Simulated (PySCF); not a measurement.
Screening by computed properties: pick the candidate that meets the target.

All species are isolated and taken at one optimised geometry, non-relativistic unless stated. Electronic properties by PySCF.

Dipoles, sizes and rotational constants follow the conformer. The torsions of the flexible species, by atom-mapped SMILES:
- `[CH3:1]/[CH:2]=[C:3](/[SiH2:4][F:5])[S:6][CH3:7]`: C2–C3–Si4–F5 -3°, C2–C3–S6–C7 -156°
- `[CH3:1][C:2]([CH3:3])([CH3:4])[P+:5]([CH3:6])([CH3:7])[PH2:8]`: C1–C2–P5–C6 -167°, H–P8–P5–C2 -176°, H–P8–P5–C2 91°
- `[CH3:1][S:2][c:3]1[n:4][c:5]([CH3:6])[n:7][n:8][c:9]1[CH3:10]`: C1–S2–C3–N4 0°
- `[CH3:1][C:2](=[S:3])[O:4][CH2:5][F:6]`: C1–C2–O4–C5 -176°, C2–O4–C5–F6 85°
- `[CH3:1][CH2:2][O:3]/[C:4](=[CH:5]/[SiH3:6])[SiH2:7][CH2:8][Cl:9]`: C1–C2–O3–C4 180°, C2–O3–C4–C5 0°, O3–C4–Si7–C8 -73°, C4–Si7–C8–Cl9 -64°
- `[CH2:1]=[CH:2][c:3]1[c:4]([CH3:5])[pH:6][c:7]([CH3:8])[c:9]1[F:10]`: C1–C2–C3–C4 180°

Question: Wanted: HOMO energy above -6.4 eV (PBE0/pcSseg-1) and smallest rotational constant below 1.3 GHz (GFN2-xTB), at GFN2-xTB geometries. Which candidate meets both?
A. `C(=S)(C)OCF`
B. `CSc1nc(C)nnc1C`
C. `C/C=C(/[SiH2]F)SC`
D. `CC(C)(C)[P+](C)(C)P`

Answer: C. Computed values:
```csv
species,HOMO energy,smallest rotational constant
CC(C)(C)[P+](C)(C)P,-12.54 eV,1.018 GHz
C(=S)(C)OCF,-6.84 eV,1.596 GHz
CSc1nc(C)nnc1C,-6.60 eV,0.645 GHz
C/C=C(/[SiH2]F)SC,-6.27 eV,0.849 GHz
```

Question: Wanted: HOMO–LUMO gap above 6.2 eV (PBE0/pcSseg-1) and dipole moment above 1.5 D (PBE0/pcSseg-1), at GFN2-xTB geometries. Which candidate meets both?
A. `CSc1nc(C)nnc1C`
B. `CCO/C(=C/[SiH3])[SiH2]CCl`
C. `F[SiH2]/C(=C/C)SC`
D. `C=Cc1c(C)[pH]c(C)c1F`

Answer: B. Computed values:
```csv
species,HOMO–LUMO gap,dipole moment
C=Cc1c(C)[pH]c(C)c1F,4.78 eV,1.40 D
CSc1nc(C)nnc1C,4.99 eV,3.44 D
F[SiH2]/C(=C/C)SC,5.99 eV,1.58 D
CCO/C(=C/[SiH3])[SiH2]CCl,6.41 eV,2.62 D
```

Run times: 6 timed runs behind this (PBE0/pcSseg-1 NMR shielding; inputs of 11 to 25 atoms) needed 13 s to 3 min of wall time each (median 79 s), on one thread of various Arm Neoverse and Intel Xeon processors (where recorded). Some hosts were shared with other jobs, which can slow a run.
